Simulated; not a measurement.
Results of a calculation; reference values are marked as such.
The actinium anion Ac- inside a hard spherical wall (all orbitals vanish at R), configuration held at [Rn] 6d2 7s2 and not refilled when levels cross. Code: a radial shooting solver on a logarithmic mesh with Libxc functionals. Model: scalar-relativistic Kohn-Sham, LDA (Slater exchange, VWN5 correlation), spin-polarised, spherical densities, point nucleus; open shells are filled with parallel spins first (spin-orbit coupling, left out, can overturn this in heavy ions). Eigenvalues in eV for spin up, with the zero of energy where the potential of the charges vanishes at infinity; a dash marks a level that is unbound or too diffuse for the functional's potential to be trusted. A positive occupied level is held by the wall or, in an anion where self-interaction has pushed it up, behind a barrier. The pressure on the wall is -dE/dV.

| R (bohr) | E (hartree) | kinetic (hartree) | e(6s) | e(6p) | e(7s) | e(6d) | e(7p, empty) | e(7d, empty) | pressure (GPa) |
|---|---|---|---|---|---|---|---|---|---|
| 12 | -25690.8542 | 29843.213 | -35.412 | -14.985 | 0.118 | 2.129 | 2.394 | 4.979 | 0.0618 |
| 8 | -25690.7857 | 29843.505 | -33.253 | -12.920 | 1.792 | 3.938 | 5.083 | 11.077 | 1.84 |
| 7 | -25690.7108 | 29843.791 | -31.906 | -11.661 | 3.107 | 5.165 | 7.152 | 15.047 | 5.14 |
| 6 | -25690.5429 | 29844.403 | -29.852 | -9.776 | 5.601 | 7.226 | 11.024 | 21.782 | 16.3 |
| 5 | -25690.1166 | 29845.974 | -26.464 | -6.701 | 10.985 | 11.082 | 19.093 | 34.358 | 64.3 |
| 4 | -25688.7744 | 29851.066 | -19.807 | -0.349 | 25.143 | 19.911 | 38.712 | 61.626 | 353 |
| 3 | -25683.0811 | 29871.487 | -3.335 | 18.156 | 72.189 | 46.690 | 97.265 | 134.82 | 3020 |
| 2.5 | -25673.4994 | 29903.453 | 17.015 | 43.550 | 135.98 | 82.777 | 171.89 | 222.18 | 11200 |
| 1.5 | -25547.5998 | 30278.753 | 244.59 | 319.19 | 699.11 | 414.73 | 789.25 | 884.83 | 390000 |

Timing: 9 timed runs behind this needed 0.3 to 0.34 s of wall time each (median 0.31 s), on one thread (processor not recorded).
